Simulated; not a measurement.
# A substitution series on Si: H to NH2

On one Si centre that keeps CH3, n of the H ligands are replaced by NH2. The atomisation energy (no zero-point term) y in kJ/mol at CCSD(T)/CBS estimate. Shapes, held fixed at every level: PBE0-D4/def2-TZVP. Flexible molecules stand in one conformer, not always the lowest. Programs: an electronic-structure code.

```
      molecule  n  y (kJ/mol)
     SiH3(CH3)  0        2634
SiH2(CH3)(NH2)  1           ?
SiH(CH3)(NH2)2  2        4286
 Si(CH3)(NH2)3  3        5124
```

Q: Fit y = c + s·n to the known rows and predict SiH2(CH3)(NH2).

A: 
1. Means of the 3 rows: n = 1.66667, y = 4014.7.
2. Σ(Δn)² = 4.6667, Σ(Δn·Δy) = 3870.7, so the slope is 3870.7/4.6667 = 829.43.
3. Intercept: 4014.7 − (829.43) × 1.66667 = 2632.3. The largest residual of the fit is 5.2.
4. SiH2(CH3)(NH2): 2632.3 + (829.43) × 1 = 3462 kJ/mol.

The run gave 3449 kJ/mol, so the prediction is off by +13 kJ/mol, more than the scatter of the fit. The steps per swap are +815, +837, +838 kJ/mol. The slope is the difference between a Si–NH2 and a Si–H bond with the ligands’ own bonds. Other levels give for SiH2(CH3)(NH2): r2SCAN-D4/def2-TZVPP 3432; B2PLYP/def2-TZVPP 3412; MP2/def2-TZVPP 3362 kJ/mol. The CBS estimate extrapolates MP2 from def2-TZVPP and def2-QZVPP and adds CCSD(T) − MP2 in the triple-zeta set, cores frozen.

Cost: 12 of the runs behind this (inputs of 8 to 14 atoms) needed 1 s to 2.7 min of wall time each (median 4.3 s), on 2 to 4 threads of Arm Neoverse V2 or Intel Xeon at 2.8 GHz (where recorded). Some hosts were shared with other jobs. The program was a development build.
